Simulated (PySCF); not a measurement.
# Heavy-atom effects in SMILES [F][Hg][F], F$_{2}$Hg

Bonds: Hg1-F2 1.916 Å, Hg1-F3 1.916 Å.

Method: GIAO shieldings at PBE0/pcJ-1 (dyall-v2z on Hg), no solvent, Gaussian nuclear model, PBE0-D3(BJ)/def2-SVP geometry; PySCF 2.14.0.

Equivalent atoms are averaged.

Isotropic shieldings, non-relativistic:
```
atoms  σ (ppm)
  Hg1     7837
F2/F3    487.2
```

Task: How do these values change with scalar relativity and with spin–orbit coupling?

Result: 
```
atoms  place against the nearest atom past Zn  scalar change  spin change  σ, full (ppm)
  Hg1                                  itself           +150        +5726          13713
F2/F3                                  bonded          -62.2         -9.1          415.9
```

Scalar change: spin-free X2C less non-relativistic. Spin change: spin–orbit X2C less spin-free X2C; at a heavy nucleus it also holds the spin-dependent field terms, which shield all compounds of the element alike (a few ppm at F already).

Task: How much does spin–orbit coupling lower the total energy, and what happens to the HOMO–LUMO gap?

Result: With screened-nuclear spin–orbit coupling the energy falls by 564.4 eV, nearly all of it in the cores of the heavy atoms; the gap goes from 7.85 to 7.76 eV.

Run times: 3 timed runs behind this (PBE0/pcJ-1 Hg:dyall-v2z NMR shielding; inputs of 3 atoms) took 35 s to 2.1 min of wall time each, on one thread of Intel Xeon Platinum 8488C. The hosts were shared with other jobs.
